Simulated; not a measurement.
Relaxations of different proposals for one formula. GeF(OH)3. Multiplicity 1 throughout.

The numbers are results of PBE0/def2-TZVP, restricted, not measurements.

```
                                          start                                                                                                               first stationary point                                                                                                                  final structure  point group  ΔE (kcal/mol)
-  --------------------------------------------  -----------------------------------------------------------------------------------------------------------------------------------  -------------------------------------------------------------------------------------------------------------------------------  -----------  -------------
A         trigonal monopyramidal, O at the apex                                                                                                                              minimum                                                                                                          same bonds, tetrahedral           C3            0.0
B  square pyramidal with the centre at the apex  saddle of unresolved order (C1; tetrahedral; against the end: another conformation, F–Ge–O–H torsions 22/76/109° against 29/63/87°)  same bonds, tetrahedral; against A: another conformation, H–O–Ge–O torsions 32/55/91/148/156/178° against 59/62/63/174/176/179°           C1            0.0
C                 square planar, trans F/O, O/O                                                                                                                              minimum  same bonds, tetrahedral; against A: another conformation, H–O–Ge–O torsions 32/55/91/148/156/178° against 59/62/63/174/176/179°           C1            0.0
D                 square planar, trans F/O, O/O                                                                                                                              minimum  same bonds, tetrahedral; against A: another conformation, H–O–Ge–O torsions 33/55/89/149/157/178° against 59/62/63/174/176/179°           C1            0.0
E                             seesaw, trans F/O                                                                                                                              minimum                         same bonds, tetrahedral; against A: another conformation, F–Ge–O–H torsions 24/83/123° against 56/57/60°           C1            0.0
F                                   tetrahedral                                                                                                                              minimum  same bonds, tetrahedral; against A: another conformation, H–O–Ge–O torsions 35/56/88/151/159/179° against 59/62/63/174/176/179°           C1            0.0
```

A symmetric start tends to keep its symmetry and may stop on a saddle point; such points were followed down their imaginary modes. ΔE is the electronic energy of the final structure above the lowest one found. Bonds are judged by distance (1.2 times the sum of covalent radii, 1.32 for bridging hydrogen, 1.5 where pieces are held stiffly; atoms across a flat four-ring of two O, N, S or halogen bridges, and doubly bridged s-block atoms, are not joined). These are local relaxations, not a global search.
